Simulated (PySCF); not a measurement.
Trends in electronic spectra. Level of theory: TDDFT PBE0/def2-SVPD, vertical, gas phase, core orbitals frozen in the response in PySCF 2.14.0, density-fitted response routines. Geometries: GFN2-xTB; one conformer of each isolated species. Triplets are in the Tamm–Dancoff approximation.

Question: Rank by computed HOMO energy, highest first.
A. `FC(F)([Si@@H]1CC(=N1)C#N)F`
B. `C=Cn1cnnc1C`
C. `c1(ccnnn1)CC`
D. `C#C[SiH2]C(Cl)Cl`
E. `CCCCS`
F. `n1(nncc1)CC=C`
G. `Cn1nc(C#N)c(C#N)n1`

Answer: E (-6.75 eV), C (-6.91 eV), B (-7.27 eV), F (-7.54 eV), D (-8.18 eV), A (-8.32 eV), G (-8.70 eV).

```json
{"SMILES": "CCCCS", "HOMO (eV)": "-6.75", "S1 (eV)": "5.48", "LUMO (eV)": "0.28", "gap (eV)": "7.02", "first f ≥ 0.01 (nm)": "201", "S1 mainly": "H→L (90%)"}
{"SMILES": "CCc1ccnnn1", "HOMO (eV)": "-6.91", "S1 (eV)": "3.41", "LUMO (eV)": "-1.78", "gap (eV)": "5.13", "first f ≥ 0.01 (nm)": "189", "S1 mainly": "H→L (100%)"}
{"SMILES": "C=Cn1cnnc1C", "HOMO (eV)": "-7.27", "S1 (eV)": "4.76", "LUMO (eV)": "-1.19", "gap (eV)": "6.08", "first f ≥ 0.01 (nm)": "228", "S1 mainly": "H→L (97%)"}
{"SMILES": "C=CCn1ccnn1", "HOMO (eV)": "-7.54", "S1 (eV)": "5.67", "LUMO (eV)": "-0.47", "gap (eV)": "7.07", "first f ≥ 0.01 (nm)": "183", "S1 mainly": "H→L+1 (55%)"}
{"SMILES": "C#C[SiH2]C(Cl)Cl", "HOMO (eV)": "-8.18", "S1 (eV)": "6.00", "LUMO (eV)": "-0.86", "gap (eV)": "7.32", "first f ≥ 0.01 (nm)": "204", "S1 mainly": "H-1→L (72%)"}
{"SMILES": "N#CC1=N[Si@H](C(F)(F)F)C1", "HOMO (eV)": "-8.32", "S1 (eV)": "3.62", "LUMO (eV)": "-2.79", "gap (eV)": "5.53", "first f ≥ 0.01 (nm)": "214", "S1 mainly": "H→L (99%)"}
{"SMILES": "Cn1nc(C#N)c(C#N)n1", "HOMO (eV)": "-8.70", "S1 (eV)": "5.83", "LUMO (eV)": "-2.12", "gap (eV)": "6.59", "first f ≥ 0.01 (nm)": "213", "S1 mainly": "H→L (85%)"}
```

H and L stand for HOMO and LUMO.

- `CCCCS`: Löwdin shares by element: HOMO sulfur 75%, carbon 10% or more, hydrogen 6% or more; LUMO sulfur 44%, carbon 16% or more, hydrogen 13% or more (atoms not listed hold the other 27%).
- `CCc1ccnnn1`: Löwdin shares by element: HOMO nitrogen 86%, carbon 5% or more; LUMO nitrogen 52%, carbon 23% or more (atoms not listed hold the other 25%).
- `C=Cn1cnnc1C`: Löwdin shares by element: HOMO nitrogen 80% or more, carbon 16% or more; LUMO carbon 55% or more, nitrogen 8% or more (atoms not listed hold the other 37%).
- `C=CCn1ccnn1`: Löwdin shares by element: HOMO nitrogen 83%, carbon 10% or more; LUMO carbon 59% or more, hydrogen 11% or more (atoms not listed hold the other 30%).
- `C#C[SiH2]C(Cl)Cl`: Löwdin shares by element: HOMO chlorine 51%, carbon 18% or more, silicon 9% (atoms not listed hold the other 23%); LUMO carbon 36% or more, silicon 18%, chlorine 14% or more (atoms not listed hold the other 32%).
- `N#CC1=N[Si@H](C(F)(F)F)C1`: Löwdin shares by element: HOMO nitrogen 62% or more, carbon 20% or more, silicon 10%; LUMO nitrogen 46%, carbon 41% or more.
- `Cn1nc(C#N)c(C#N)n1`: Löwdin shares by element: HOMO carbon 30% or more, nitrogen 30% or more (atoms not listed hold the other 40%); LUMO carbon 31% or more, nitrogen 26% or more (atoms not listed hold the other 43%).

Timing: 7 timed runs behind this (TDDFT PBE0/def2-SVPD; inputs of 10 to 15 atoms) needed 24 to 94 s of wall time each (median 57 s), on one thread of various Arm Neoverse and Intel Xeon processors (where recorded). Some hosts were shared, so the times are rough.
